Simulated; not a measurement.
The numbers below are computed, except where a source is named.
Zn I, configuration [Ar] 3d9.75 4s2 4p0.25 (fractional occupations, a model configuration). Code: a radial shooting solver on a logarithmic mesh with Libxc functionals. Model: scalar-relativistic Kohn-Sham, exchange-only r2SCAN, spin-polarised, spherical densities, finite nucleus; open shells are filled with parallel spins first; meta-GGA in the generalised Kohn-Sham scheme; Fermi nuclear charge, rms radius 3.9283 fm.

Unscreened Slater integrals over Kohn-Sham orbitals (hartree). They are taken over the spin-up orbitals.

| integral | value |
|---|---|
| F0(4p,4p) | 0.21541 |
| F2(4p,4p) | 0.10255 |
| F0(4p,4s) | 0.26034 |
| G1(4p,4s) | 0.14815 |
| F0(4p,3d) | 0.29866 |
| F2(4p,3d) | 0.044288 |
| G1(4p,3d) | 0.018300 |
| G3(4p,3d) | 0.013991 |
| F0(4p,3p) | 0.30143 |
| F2(4p,3p) | 0.032697 |
| G0(4p,3p) | 0.0065898 |
| G2(4p,3p) | 0.0073346 |
| F0(4s,4s) | 0.34203 |
| F0(4s,3d) | 0.44288 |
| G2(4s,3d) | 0.044984 |
| F0(4s,3p) | 0.45095 |
| G1(4s,3p) | 0.020610 |
| F0(3d,3d) | 1.0595 |
| F2(3d,3d) | 0.48101 |
| F4(3d,3d) | 0.29766 |
| F0(3d,3p) | 1.1528 |
| F2(3d,3p) | 0.53814 |
| G1(3d,3p) | 0.66395 |
| G3(3d,3p) | 0.40193 |
| F0(3p,3p) | 1.2712 |
| F2(3p,3p) | 0.63489 |

Derived for the open shells (J is the average intra-shell exchange parameter used in DFT+U). 3d: Racah B = F2/49 - 5 F4/441 = 0.006442 hartree, C = 35 F4/441 = 0.02362 hartree, C/B = 3.67, F4/F2 = 0.619, J = (F2 + F4)/14 = 0.05562 hartree. 4p: J = F2/5 = 0.02051 hartree.

The run behind this took 0.17 s of wall time on one thread of Arm Neoverse V2. The host was shared, so the time is rough.
